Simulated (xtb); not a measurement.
Input for xtb:
```
$ xtb mol.xyz --gfn 2 --uhf 1 --opt vtight --json

# file mol.xyz
8

C      0.75866517     0.05940209     0.03371105
C     -0.70083801    -0.07951568    -0.04896234
O     -1.47543317     0.79713894    -0.66561670
H      1.21153041    -0.68184062     0.63974353
H      1.21589909     0.05604613    -0.94094545
H      1.05842659     1.03469176     0.51340420
H     -1.06491757    -0.19702861     0.95680997
H     -0.98860280    -1.10794054    -0.50469176
```

Question: Predict the dipole moment from xtb 6.7.1 with GFN2-xTB.

Answer: 3.45 D

Question: Estimate the total energy at the end of the optimisation that GFN2-xTB returns for this input.

Answer: -10.7946 Eh
